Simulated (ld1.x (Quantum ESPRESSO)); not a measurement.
**Cutoff test, hydrogen, TM**

| Quantity | Value |
| --- | --- |
| Element | hydrogen (H) |
| Generator | ld1.x (Quantum ESPRESSO) 7.5 |
| Type | norm-conserving Troullier–Martins (Kleinman–Bylander form) |
| Functional | BLYP |
| Relativity | scalar-relativistic |
| Frozen core | none |
| Valence charge | 1 |
| Reference configuration | 1s1 |
| Partial waves | 1s (bound): rc 0.85 bohr; 2p channel at 0.4 Ry: rc 0.80 bohr |
| Local potential | all-electron potential smoothed inside 0.60 bohr (lloc = -2) |
| Core correction | none |

The pseudo-atom Hamiltonian at the reference potential is diagonalised in spherical Bessel functions j_l(qr) that vanish at 20 bohr, with q² up to the cutoff. All-electron valence levels (Ry): 1s -0.4801.

**Question.** How do the lowest levels (Ry) of each channel move with the cutoff, and are there ghosts?

**Answer.**

| cutoff (Ry) | s #1 | s #2 | p #1 | d #1 | d #2 | f #1 | Σ f·Δε (mRy) |
| --- | --- | --- | --- | --- | --- | --- | --- |
| 8 | -0.4154 | 0.0056 | 0.0223 | 0.0737 | 0.1787 | 0.1183 | 64.6 |
| 10 | -0.4289 | 0.0048 | 0.0222 | 0.0737 | 0.1787 | 0.1183 | 51.1 |
| 15 | -0.4481 | 0.0037 | 0.0222 | 0.0737 | 0.1787 | 0.1182 | 32.0 |
| 21 | -0.4625 | 0.0029 | 0.0222 | 0.0737 | 0.1787 | 0.1182 | 17.6 |
| 25 | -0.4663 | 0.0027 | 0.0222 | 0.0737 | 0.1787 | 0.1182 | 13.7 |
| 30 | -0.4708 | 0.0025 | 0.0222 | 0.0737 | 0.1787 | 0.1182 | 9.3 |
| 40 | -0.4761 | 0.0022 | 0.0222 | 0.0737 | 0.1787 | 0.1182 | 4.0 |
| 50 | -0.4783 | 0.0021 | 0.0222 | 0.0737 | 0.1787 | 0.1182 | 1.7 |
| 55 | -0.4788 | 0.0021 | 0.0222 | 0.0737 | 0.1787 | 0.1182 | 1.2 |
| 60 | -0.4792 | 0.0021 | 0.0222 | 0.0737 | 0.1787 | 0.1182 | 0.8 |
| 80 | -0.4798 | 0.0020 | 0.0222 | 0.0737 | 0.1787 | 0.1182 | 0.2 |
| 400 | -0.4800 | 0.0020 | 0.0222 | 0.0737 | 0.1787 | 0.1182 | 0.0 |

Result: no extra level below or beside the all-electron valence levels (s, p, d, f tested); 10 mRy is reached at 30 Ry and 1 mRy at 60 Ry.

Timing: the calculation behind this took 0.2 s on one thread (processor not recorded).
